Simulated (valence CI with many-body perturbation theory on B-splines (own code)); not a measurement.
## Valence orbitals of Ac50+

Calculated by relativistic CI+MBPT: three valence electrons over a frozen Dirac-Fock core [Kr], a basis of 7 s, 7 p, 8 d, 6 f, 4 g, 1 h functions for each j, with the one-electron correlation potential Σ1, the two-electron term Σ2, the three-electron term Σ3, Breit, model QED; selected CI, second order for the rest, scaled by the run's own slope (own B-spline code, finite nucleus).

No measured spectrum was set against this ion. As an estimate, large intervals hold to a few tenths of a per cent, small ones and those within an open d or f shell to about a per cent. The list stops below the first excitations out of the core.

These are the spectroscopic orbitals of the CI (the correlating ones are not listed), shaped by the core and the other valence electrons. h is the expectation value of the core's Dirac-Fock operator, without the valence repulsion; Σ1 is computed up to l = 3 at one energy for each symmetry, that of its lowest orbital but kept below the first core excitation, so for empty shells it is not the orbital's own correlation shift; Breit and QED include the response of the core.

```tsv
Orbital	h (hartree)	Σ1 (cm⁻¹)	Breit (cm⁻¹)	QED (cm⁻¹)	⟨r⟩ (bohr)
5s1/2	-76.444	-12830	12280	9320	0.5340
6s1/2	-50.098	-5171	6464	4996	0.8126
7s1/2	-35.404	-2717	3760	2971	1.151
5p1/2	-73.854	-13267	18913	852	0.5355
6p1/2	-48.687	-5486	10179	471	0.8188
7p1/2	-34.552	-2922	5963	285	1.162
5p3/2	-69.782	-11063	10141	1451	0.5688
6p3/2	-46.499	-4784	5571	806	0.8586
7p3/2	-33.239	-2599	3751	489	1.209
4d3/2	-109.53	-25178	19292	-1505	0.3180
5d3/2	-65.817	-12577	8653	-553	0.5630
6d3/2	-44.34	-5779	4725	-289	0.8637
4d5/2	-107.62	-23923	12037	-503	0.3249
5d5/2	-64.955	-12244	5477	-119	0.5713
6d5/2	-43.867	-5591	3010	-54.3	0.8737
4f5/2	-98.092	-49467	6539	-1441	0.2945
5f5/2	-60.84	-12357	3020	-551	0.5520
4f7/2	-97.533	-42086	2019	-1027	0.2974
5f7/2	-60.575	-11738	1052	-364	0.5552
5g7/2	-57.527		-57.2	-277	0.5103
5g9/2	-57.428		-595	-196	0.5119
```

Among the shells of the start configuration 4d3, Σ1 is largest in size for 4d3/2, where it is 0.10 % of h.

Lowest root of each symmetry, sizes in configuration state functions:

| J | Parity | Roots | Reference | Variational | Second order | Change by selected CI (cm⁻¹) | Change by second order (cm⁻¹) |
| --- | --- | --- | --- | --- | --- | --- | --- |
| 1/2 | even | 2 | 59 | 2163 | 2447 | -2719 | -1 |
| 3/2 | even | 5 | 104 | 4040 | 4244 | -2874 | -1 |
| 5/2 | even | 5 | 126 | 4845 | 5504 | -2000 | -1 |
| 7/2 | even | 3 | 123 | 4519 | 6063 | -2519 | -1 |
| 9/2 | even | 3 | 107 | 3851 | 5523 | -2498 | -1 |
| 11/2 | even | 1 | 75 | 2576 | 4707 | -2523 | -2 |
| 1/2 | odd | 3 | 71 | 3556 | 2056 | -2459 | 0 |
| 3/2 | odd | 5 | 126 | 6451 | 6800 | -3485 | -1 |
| 5/2 | odd | 6 | 150 | 7795 | 7039 | -3856 | -1 |
| 7/2 | odd | 6 | 150 | 8029 | 2575 | -1792 | -1 |
| 9/2 | odd | 5 | 128 | 7237 | 2126 | -1886 | 0 |
| 11/2 | odd | 3 | 95 | 5625 | 1679 | -2144 | -1 |
| 13/2 | odd | 2 | 59 | 4028 | 1001 | -2330 | -1 |
| 15/2 | odd | 1 | 34 | 2111 | 960 | -2390 | 0 |

Time and hardware: the run behind this took 32 s on one thread of Intel Xeon at 2.3 GHz. The host was shared with other jobs, which can slow a run.
